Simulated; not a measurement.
Results of a calculation; reference values are marked as such.
Question: Valence configurations of the seaborgium ion Sg+ (all share [Rn]). Level of theory: non-relativistic Kohn-Sham, TPSS, spin-polarised, spherical densities, point nucleus; open shells are filled with parallel spins first (spin-orbit coupling, left out, can overturn this in heavy ions); meta-GGA in the generalised Kohn-Sham scheme; relativity is left out, which matters for an element this heavy (a radial shooting solver on a logarithmic mesh with Libxc functionals). Order these by energy: 5f12 6d3 7s2 7p2; 5f14 6d2.5 7s2 7p0.5; 5f14 6d1.5 7s1 7p2.5; 5f13 6d4 7s2; 5f14 6d2 7s2 7p1; 5f14 6d5; 5f14 6d2.5 7s1 7p1.5; 5f13 6d3 7s2 7p1; 5f14 6d3 7s2; 5f14 6d3 7s1 7p1.

Answer: From the lowest, in eV above it: 5f14 6d5 0.000; 5f14 6d3 7s2 8.495; 5f14 6d3 7s1 7p1 10.941; 5f14 6d2.5 7s2 7p0.5 12.968; 5f14 6d2.5 7s1 7p1.5 15.439; 5f14 6d2 7s2 7p1 17.796; 5f14 6d1.5 7s1 7p2.5 25.506; 5f13 6d4 7s2 48.949; 5f13 6d3 7s2 7p1 59.762; 5f12 6d3 7s2 7p2 119.95. NIST lists [Rn] 5f14 6d3 7s2 as the ground configuration; this level of theory puts 5f14 6d5 lower, by 8.495 eV. The energies are those of spherical high-spin densities, not of single terms. Relativity is left out, which favours d and f over s occupation in heavy atoms.

Time and hardware: 10 timed runs behind this took 0.35 to 0.37 s of wall time each (median 0.36 s), on one thread (processor not recorded).
